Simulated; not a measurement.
P11+, configuration 1s1.5 2s2 2p0.5 (fractional occupations, a model configuration). Calculated with a radial shooting solver on a logarithmic mesh with Libxc functionals: scalar-relativistic Kohn-Sham, revPBE, spin-polarised, spherical densities, finite nucleus; open shells are filled with parallel spins first; Fermi nuclear charge, rms radius 3.1889 fm.

Unscreened Slater integrals over Kohn-Sham orbitals (hartree). They are taken over the spin-up orbitals. Empty in this configuration: 3s.

F0(2p,2p): 2.4141
F2(2p,2p): 1.1558
F0(2p,2s): 2.2041
G1(2p,2s): 1.2527
F0(2p,1s): 3.2696
G1(2p,1s): 0.59544
F0(2p,3s): 1.1274
G1(2p,3s): 0.11855
F0(2s,2s): 2.0714
F0(2s,1s): 2.8970
G0(2s,1s): 0.28085
F0(2s,3s): 1.1011
G0(2s,3s): 0.093519
F0(1s,1s): 9.2501
F0(1s,3s): 1.2874
G0(1s,3s): 0.065780
F0(3s,3s): 0.86363

Derived for the open shells (J is the average intra-shell exchange parameter used in DFT+U). 2p: J = F2/5 = 0.2312 hartree.

Run time: the calculation behind this took 0.13 s of wall time on one thread (processor not recorded).
